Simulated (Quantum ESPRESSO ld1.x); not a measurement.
Results of a calculation; reference values are marked as such.
The uranium ion U49+, 43 electrons, occupied as [Kr] 4d7 (the NIST ground configuration). Code: ld1.x of Quantum ESPRESSO 7.5. Model: scalar-relativistic Kohn-Sham, LDA (Slater exchange, Perdew-Zunger correlation), spin-polarised, spherical densities, point nucleus; open shells are filled with parallel spins first.

Unscreened Slater integrals over Kohn-Sham orbitals (hartree). They are taken over the spin-up orbitals.

| integral | value |
|---|---|
| F0(4d,4d) | 2.8666 |
| F2(4d,4d) | 1.4570 |
| F4(4d,4d) | 0.99318 |
| F0(4d,4p) | 2.8565 |
| F2(4d,4p) | 1.4580 |
| G1(4d,4p) | 1.8087 |
| G3(4d,4p) | 1.1605 |
| F0(4d,4s) | 2.9275 |
| G2(4d,4s) | 1.4566 |
| F0(4d,3d) | 3.6683 |
| F2(4d,3d) | 1.0988 |
| F4(4d,3d) | 0.55510 |
| G0(4d,3d) | 0.34523 |
| G2(4d,3d) | 0.44540 |
| G4(4d,3d) | 0.35266 |
| F0(4p,4p) | 2.8554 |
| F2(4p,4p) | 1.4816 |
| F0(4p,4s) | 2.9239 |
| G1(4p,4s) | 1.9561 |
| F0(4p,3d) | 3.6179 |
| F2(4p,3d) | 1.0458 |
| G1(4p,3d) | 0.33621 |
| G3(4p,3d) | 0.34168 |
| F0(4s,4s) | 3.0012 |
| F0(4s,3d) | 3.7519 |
| G2(4s,3d) | 0.36560 |
| F0(3d,3d) | 6.6317 |
| F2(3d,3d) | 3.3958 |
| F4(3d,3d) | 2.1888 |

Derived for the open shells (J is the average intra-shell exchange parameter used in DFT+U). 4d: Racah B = F2/49 - 5 F4/441 = 0.01847 hartree, C = 35 F4/441 = 0.07882 hartree, C/B = 4.27, F4/F2 = 0.682, J = (F2 + F4)/14 = 0.1750 hartree.

The calculation behind this took 0.96 s of wall time on one thread (processor not recorded).
